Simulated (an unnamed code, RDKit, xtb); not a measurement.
Molecule: CH₄NO, charge 1, multiplicity 1. It need not be the lowest isomer of its formula. SMILES: NC=[OH+]. The structure is the planar rotamer with the O–H bond cis to the C–N bond.

Atoms: N1, C2, O3, H4, H5, H6, H7. Bonds: N1-C2, N1-H4, N1-H5, C2-O3, C2-H6, O3-H7.

Optimised bond lengths (Å) and angles (degrees) at several levels: MMFF94 with RDKit; GFN1-xTB with xtb; SVWN5/def2-TZVP with the unnamed code; PBE/def2-TZVP with the unnamed code; B3LYP-D3(BJ)/def2-TZVP with the unnamed code; PBE0/def2-TZVP with the unnamed code; MP2/def2-TZVP with the unnamed code.

```json
[
 {"coordinate": "N1-C2", "MMFF94": "1.355", "GFN1-xTB": "1.293", "SVWN5/def2-TZVP": "1.293", "PBE/def2-TZVP": "1.304", "B3LYP-D3(BJ)/def2-TZVP": "1.295", "PBE0/def2-TZVP": "…", "MP2/def2-TZVP": "1.295"},
 {"coordinate": "N1-H4", "MMFF94": "1.013", "GFN1-xTB": "1.012", "SVWN5/def2-TZVP": "1.027", "PBE/def2-TZVP": "1.022", "B3LYP-D3(BJ)/def2-TZVP": "1.015", "PBE0/def2-TZVP": "…", "MP2/def2-TZVP": "1.015"},
 {"coordinate": "N1-H5", "MMFF94": "1.018", "GFN1-xTB": "1.012", "SVWN5/def2-TZVP": "1.025", "PBE/def2-TZVP": "1.021", "B3LYP-D3(BJ)/def2-TZVP": "1.014", "PBE0/def2-TZVP": "…", "MP2/def2-TZVP": "1.014"},
 {"coordinate": "C2-O3", "MMFF94": "1.280", "GFN1-xTB": "1.274", "SVWN5/def2-TZVP": "1.277", "PBE/def2-TZVP": "1.292", "B3LYP-D3(BJ)/def2-TZVP": "1.283", "PBE0/def2-TZVP": "…", "MP2/def2-TZVP": "1.285"},
 {"coordinate": "C2-H6", "MMFF94": "1.100", "GFN1-xTB": "1.092", "SVWN5/def2-TZVP": "1.100", "PBE/def2-TZVP": "1.095", "B3LYP-D3(BJ)/def2-TZVP": "1.086", "PBE0/def2-TZVP": "…", "MP2/def2-TZVP": "1.085"},
 {"coordinate": "O3-H7", "MMFF94": "0.982", "GFN1-xTB": "0.977", "SVWN5/def2-TZVP": "0.987", "PBE/def2-TZVP": "0.984", "B3LYP-D3(BJ)/def2-TZVP": "0.975", "PBE0/def2-TZVP": "…", "MP2/def2-TZVP": "0.976"},
 {"coordinate": "C2-N1-H4", "MMFF94": "125.8", "GFN1-xTB": "122.3", "SVWN5/def2-TZVP": "123.6", "PBE/def2-TZVP": "123.7", "B3LYP-D3(BJ)/def2-TZVP": "123.5", "PBE0/def2-TZVP": "123.6", "MP2/def2-TZVP": "123.4"},
 {"coordinate": "C2-N1-H5", "MMFF94": "119.7", "GFN1-xTB": "121.0", "SVWN5/def2-TZVP": "119.7", "PBE/def2-TZVP": "119.5", "B3LYP-D3(BJ)/def2-TZVP": "119.7", "PBE0/def2-TZVP": "119.5", "MP2/def2-TZVP": "119.2"},
 {"coordinate": "H4-N1-H5", "MMFF94": "114.5", "GFN1-xTB": "116.7", "SVWN5/def2-TZVP": "116.7", "PBE/def2-TZVP": "116.8", "B3LYP-D3(BJ)/def2-TZVP": "116.8", "PBE0/def2-TZVP": "116.9", "MP2/def2-TZVP": "117.4"},
 {"coordinate": "N1-C2-O3", "MMFF94": "116.6", "GFN1-xTB": "124.9", "SVWN5/def2-TZVP": "126.6", "PBE/def2-TZVP": "126.8", "B3LYP-D3(BJ)/def2-TZVP": "126.5", "PBE0/def2-TZVP": "126.6", "MP2/def2-TZVP": "126.5"},
 {"coordinate": "N1-C2-H6", "MMFF94": "115.9", "GFN1-xTB": "120.1", "SVWN5/def2-TZVP": "119.1", "PBE/def2-TZVP": "119.1", "B3LYP-D3(BJ)/def2-TZVP": "119.2", "PBE0/def2-TZVP": "119.1", "MP2/def2-TZVP": "119.1"}
]
```

**Question.** Fill in the missing entries.

**Answer.** 
- N1-C2, PBE0/def2-TZVP: 1.292
- N1-H4, PBE0/def2-TZVP: 1.014
- N1-H5, PBE0/def2-TZVP: 1.013
- C2-O3, PBE0/def2-TZVP: 1.278
- C2-H6, PBE0/def2-TZVP: 1.087
- O3-H7, PBE0/def2-TZVP: 0.972
